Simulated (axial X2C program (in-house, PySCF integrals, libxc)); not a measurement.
## Excited states of CnO by EOM-EE-CCSD

Computed with an axial X2C code built on PySCF integrals: two-component X2C with atomic mean-field Coulomb and Gaunt terms, Gaussian nuclei, basis Cn dyall-acv3z, O dyall-av3z with contracted cores.

R = 1.859 Å (near the PBE0 minimum at charge 0 of the determinant lowest at the starting distance; the state shown can have its own minimum elsewhere).

Hartree–Fock spinors of CnO (one of each Kramers pair; a window near the gap, which can cut inner shells):

| ω | occupied | ε (eV) | character |
| --- | --- | --- | --- |
| 3/2 | yes | -15.86 | 67% Cn d, 31% O p |
| 1/2 | yes | -14.96 | 42% O p, 32% Cn d, 18% Cn s |
| 1/2 | yes | -14.15 | 51% Cn d, 29% Cn s, 16% O p |
| 5/2 | yes | -14.00 | 99% Cn d |
| 3/2 | yes | -12.00 | 47% O p, 44% Cn d, 3% Cn f |
| 1/2 | yes | -11.81 | 55% O p, 16% Cn s, 13% Cn p |
| 1/2 | no | -0.34 | 35% Cn p, 26% O p, 18% Cn d |
| 1/2 | no | 0.29 | 98% Cn p |
| 3/2 | no | 0.31 | 99% Cn p |
| 1/2 | no | 0.35 | 98% Cn p |
| 1/2 | no | 1.01 | 66% Cn p, 19% Cn s, 7% O p |
| 3/2 | no | 1.43 | 87% Cn p, 8% O p, 5% Cn d |

Vertical excitation energies from the closed-shell determinant state of CnO:

| Ω | excitation (eV) | cm⁻¹ | hole of the leading pair | particle of the leading pair | weight of the pair (for Ω = 0 its time-reversed partner can hold as much again) | singles weight |
| --- | --- | --- | --- | --- | --- | --- |
| 1 | 0.862 | 6956 | 71% O pπ, 18% Cn dπ | 30% O pσ, 20% Cn pσ, 16% Cn dσ | 0.75 | 0.94 |
| 2 | 0.883 | 7121 | 70% O pπ, 19% Cn dπ | 31% O pσ, 19% Cn pσ, 17% Cn dσ | 0.92 | 0.92 |
| 0⁻ | 1.184 | 9553 | 63% O pπ, 8% Cn dπ, 8% Cn pπ | 31% O pσ, 19% Cn pσ, 16% Cn dσ | 0.47 | 0.95 |
| 1 | 1.746 | 14085 | 64% O pπ, 8% Cn pπ, 7% Cn dπ | 28% O pσ, 21% Cn pσ, 16% Cn dσ | 0.75 | 0.94 |
| 0⁺ | 1.842 | 14859 | 59% O pπ, 11% O pσ, 11% Cn dπ | 33% O pσ, 19% Cn pσ, 17% Cn dσ | 0.46 | 0.92 |
| 2 | 4.817 | 38852 | 99% Cn dδ | 26% O pσ, 23% Cn pσ, 15% Cn dσ | 0.91 | 0.92 |
| 3 | 4.836 | 39003 | 99% Cn dδ | 27% O pσ, 23% Cn pσ, 15% Cn dσ | 0.92 | 0.92 |

This point took 2.2 min on 1 thread of Intel(R) Xeon(R) Processor @ 2.30GHz, on a shared host.

Reference electrons by ω block (each with its −ω partner): 1/2: 32, 3/2: 18, 5/2: 8, 7/2: 2. 18 electrons of CnO correlated (inner shells frozen), 88 natural virtual spinors (a truncated set); levels can be off by some tenths of an eV. Roots sought by Ω: (0: 5, 1: 4, 2: 3, 3: 1); rows need 60 % singles weight and stop where some Ω has no more roots. Missing are any skipped roots, higher Ω and states of a further excitation; these come out far too high here and may in truth be low or lowest. T1 of the reference 0.028 (Lee–Taylor). Number of frozen shells: Cn 6 s, 5 p, 3 d, 2 f; O 1 s. Large amplitudes in the reference (orbital relaxation or multireference character) lower the reliability.
